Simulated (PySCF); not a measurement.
How methods differ on the ionisation energy of At⁷³⁺

At⁷³⁺ [Ne] 3s2 → At⁷⁴⁺ [Ne] 3s1 [3s1/2^1, M_J = 1/2], as a difference of total energies. All numbers are calculated (PySCF 2.14, the two-component X2C-1e Hamiltonian, in an even-tempered Gaussian basis (17 s from 28 bohr⁻², ratio 2.4; 14 p from 36 bohr⁻², ratio 2.4; 4 d from 120 bohr⁻², ratio 2.6; 4 f from 170 bohr⁻², ratio 2.6)). Correlated levels: 1s2 frozen; the 46 highest virtual spinors dropped. "Screened" scales the spin-orbit matrix elements by Boettger's factors to mimic the two-electron term; Breit and QED terms are absent.

```json
{"method": "GHF (spin-free)", "ionisation energy (eV)": "9845.7"}
{"method": "GMP2 (spin-free)", "ionisation energy (eV)": "9848.9"}
{"method": "GHF (screened spin-orbit)", "ionisation energy (eV)": "9844.2"}
{"method": "GMP2 (screened spin-orbit)", "ionisation energy (eV)": "9848.1"}
```

Task: How much does correlation contribute at GMP2 (screened spin-orbit)?

Result: 9848.1 − (9844.2) = 3.9 eV, measured against GHF (screened spin-orbit).

Breit and QED terms and the two-electron picture change are absent.

For comparison: 9830 ± 90 eV (theoretical estimate listed by NIST; NIST Atomic Spectra Database, ionization energies).
